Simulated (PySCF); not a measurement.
HO, charge -1, singlet, at a GFN2-xTB geometry (a state made from the parent by changing its charge) (in this run its highest filled SCF level lies above zero, so its values depend strongly on the basis, on diffuse functions most of all); SCAN/def2-SV(P) (PySCF).

Starting point, a job that works:

PySCF was given this input:
```python
from pyscf import gto, scf, dft

mol = gto.Mole()
mol.atom = '''
    O    -0.000000   -0.000000   -0.108754
    H     0.000000    0.000000    0.870033
'''
mol.basis = 'def2-sv(p)'
mol.charge = -1
mol.spin = 0
mol.verbose = 3
mol.build()

mf = dft.RKS(mol)
mf.xc = 'scan'
mf.kernel()
```

It converges to -75.62059 Eh.

Edit:
```diff
 mf.xc = 'scan'
+mf.disp = 'd3-bj'
 mf.kernel()
```

Question: Predict the outcome of the edited job.

Answer: The dispersion key is misspelt. The run stops with an error: `ValueError: Unknown dispersion version d3-bj.`.

Edit:
```diff
 mol.basis = 'def2-sv(p)'
-mol.charge = -1
+mol.charge = 0
 mol.spin = 0
```

Question: Predict the outcome of the edited job.

Answer: The charge was typed as 0. The run stops with an error: `RuntimeError: Electron number 9 and spin 0 are not consistent`.

Edit:
```diff
 mol.basis = 'def2-sv(p)'
-mol.charge = -1
 mol.spin = 0
```

Question: Predict the outcome of the edited job.

Answer: The charge was left out. The run stops with an error: `RuntimeError: Electron number 9 and spin 0 are not consistent`.

Edit:
```diff
 mf.xc = 'scan'
+mf.max_cycle = 2
 mf.kernel()
```

Question: What does the program do after this edit?

Answer: max_cycle is too small for the SCF. The run doesn't converge: `SCF not converged.`.
